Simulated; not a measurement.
Input (wB97M-V/def2-TZVPD):

Input:
```yaml
crystal:
  periodic: [false, false, false]
  atoms:
    - {symbol: Ta, position_ang: [0.03976536, -0.05345324, -0.14586399]}
    - {symbol: O, position_ang: [-1.37772216, -0.95935198, 0.30020135]}
    - {symbol: O, position_ang: [-0.46897159, 1.59327137, -0.38748859]}
    - {symbol: F, position_ang: [1.31896428, -0.12991871, 1.26070772]}
basis:
  gaussian:
    orbitals: def2-TZVPD
hamiltonian:
  xc: {name: wB97M-V}
output: {forces: true}
```

Output:

```
Functional definition: wB97M-V
integrals: 0.10 GiB planned
949 factors; their error is unknown
integrals: 0.14 GiB planned
245 factors; integrals over basis functions are off by at most 2.0e-5 eV
mean field: 0.87 GiB planned
mean field evaluation 1: about -8346.0256 eV, gradient 1.0e2 eV
mean field evaluation 2: about -8168.9253 eV, gradient 3.1e2 eV
mean field evaluation 4: about -8364.5631 eV, gradient 1.9e1 eV
mean field evaluation 8: about -8365.0136 eV, gradient 6.6e-2 eV
mean field evaluation 16: about -8365.0329 eV, gradient 3.2e-3 eV
mean field -8365.03291103 eV, -307.4092894574 hartree, gradient 6.5e-5 eV, S^2 0.000000; 0 other end points of the search recorded, 0 dependent functions left out
the calculation of the forces begins
reference -8365.03297671 eV, -307.4092918711 hartree; 19, 19 occupied and 144, 144 virtual orbitals, 949 factors
Total energy: -8365.03297671 eV, -307.4092918711 hartree
Atom 0 at     0.039765    -0.053453    -0.145864 Å, force    -0.807377     0.400375     0.419233 eV/Å
Atom 1 at    -1.377722    -0.959352     0.300201 Å, force     0.575233     0.269023    -0.253587 eV/Å
Atom 2 at    -0.468972     1.593271    -0.387489 Å, force     0.253383    -0.635036    -0.010029 eV/Å
Atom 3 at     1.318964    -0.129919     1.260708 Å, force    -0.021239    -0.034363    -0.155617 eV/Å
Dipole moment:     0.765878    -0.507181    -0.870523 e Å
```
